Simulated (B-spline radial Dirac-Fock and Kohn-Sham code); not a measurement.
# Conversion-electron coefficients: At, 200 keV

Z = 85 (astatine), transition energy 200 keV. These are calculated numbers from a radial atomic solver; the model is a Dirac-Hartree-Slater potential of the neutral atom with a Latter tail (no hole, which puts coefficients of high multipoles low close above an edge), finite nucleus with surface currents. Subshells that would emit electrons below 1 keV are left out.

| subshell | electron energy (keV) | E1 | E3 | E5 | M3 | M4 |
| --- | --- | --- | --- | --- | --- | --- |
| K | 104.27 | 0.0677 | 0.405 | 2.83 | 15.5 | 41.1 |
| L1 | 182.51 | 0.00835 | 0.188 | 11.0 | 6.91 | 34.4 |
| L2 | 183.22 | 0.00238 | 2.24 | 161 | 1.37 | 8.79 |
| L3 | 185.79 | 0.00193 | 1.00 | 60.5 | 4.33 | 50.7 |
| M1 | 195.68 | 0.00189 | 0.0551 | 3.70 | 1.86 | 10.0 |
| M2 | 195.99 | 0.000583 | 0.613 | 48.6 | 0.390 | 2.62 |
| M3 | 196.57 | 0.000495 | 0.282 | 17.8 | 1.28 | 16.0 |
| M4 | 197.09 | 1.74e-05 | 0.00651 | 6.39 | 0.0225 | 0.377 |
| M5 | 197.21 | 1.95e-05 | 0.00713 | 3.82 | 0.00851 | 0.469 |
| N1 | 198.96 | 0.000497 | 0.0154 | 1.07 | 0.510 | 2.80 |
| N2 | 199.11 | 0.000150 | 0.162 | 13.2 | 0.104 | 0.709 |
| N3 | 199.26 | 0.000127 | 0.0739 | 4.72 | 0.341 | 4.33 |
| N4 | 199.47 | 4.91e-06 | 0.00188 | 1.89 | 0.00658 | 0.111 |
| N5 | 199.49 | 5.46e-06 | 0.00205 | 1.12 | 0.00247 | 0.138 |
| N6 | 199.79 | 2.50e-08 | 3.05e-06 | 0.00389 | 5.61e-06 | 0.000311 |
| N7 | 199.79 | 3.23e-08 | 1.85e-06 | 0.00400 | 5.71e-07 | 6.30e-05 |
| total |  | 0.0844 | 5.11 | 343 | 32.9 | 175 |

Question: For a pure E3 transition, what fraction of decays emits a photon?

Answer: 1/(1 + α) = 0.164 with the total α = 5.11; the total includes the outer subshells that are not listed.
